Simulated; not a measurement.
The structure below was handed to an optimiser as a first guess. Ga(Et)2 (intended: SMILES C[CH2][Ga][CH2]C), positions of Ga1 and C9 exchanged.

```xyz
15

Ga    -1.3301     0.7669    -0.4043
C      1.8290    -0.8257     1.0976
C      1.1465    -2.0509     0.5014
H      2.0439    -0.9870     2.1594
H      2.7820    -0.6342     0.5917
H      0.9583    -1.9079    -0.5635
H      0.1872    -2.2343     0.9904
H      1.7617    -2.9463     0.6174
C      0.4866     0.9106     0.8560
C     -1.5764     2.1022    -1.0980
H     -2.1900     0.4964     0.2187
H     -1.1898    -0.0298    -1.1434
H     -0.7368     2.3568    -1.7492
H     -1.6899     2.9043    -0.3641
H     -2.4822     2.0788    -1.7102
```
Charge 0, spin multiplicity 2.

Q: Does this structure survive relaxation with PBE0/def2-TZVP, unrestricted, and what comes out?

A: After 48 energy evaluations the energy has fallen by 396.7 kcal/mol and it rearranges, SMILES CC[CH][GaH][CH3]. Against the start: No longer counted as bonds: Ga1–H11 (1.10 → 2.66 Å). Newly counted as bonds: C2–C9 (2.21 → 1.49 Å), C9–H11 (2.78 → 1.09 Å). The end point (C1): minimum.

Final geometry:
```xyz
15

Ga    -0.2658     1.1372    -1.1107
C      1.2616    -0.8981     0.6038
C      0.8291    -2.2811     1.0894
H      1.9694    -0.4837     1.3399
H      1.8240    -0.9911    -0.3308
H      0.1482    -2.7507     0.3757
H      0.3107    -2.2140     2.0493
H      1.6918    -2.9397     1.2162
C      0.1278     0.0529     0.4499
C     -1.7926     2.3800    -1.1457
H     -0.5168     0.1146     1.3297
H      0.6867     0.9791    -2.3585
H     -1.4456     3.3999    -1.3328
H     -2.3570     2.3727    -0.2121
H     -2.4715     2.1221    -1.9632
```

Another start of this set ends 12.2 kcal/mol lower at this level (the intended structure, SMILES C[CH2][Ga][CH2]C; C1). At the end point <S²> = 0.75. Bonds are judged by distance (1.2 times the sum of covalent radii, 1.32 for bridging hydrogen, 1.5 where pieces are held stiffly; atoms across a flat four-ring of two O, N, S or halogen bridges, and doubly bridged s-block atoms, are not joined).
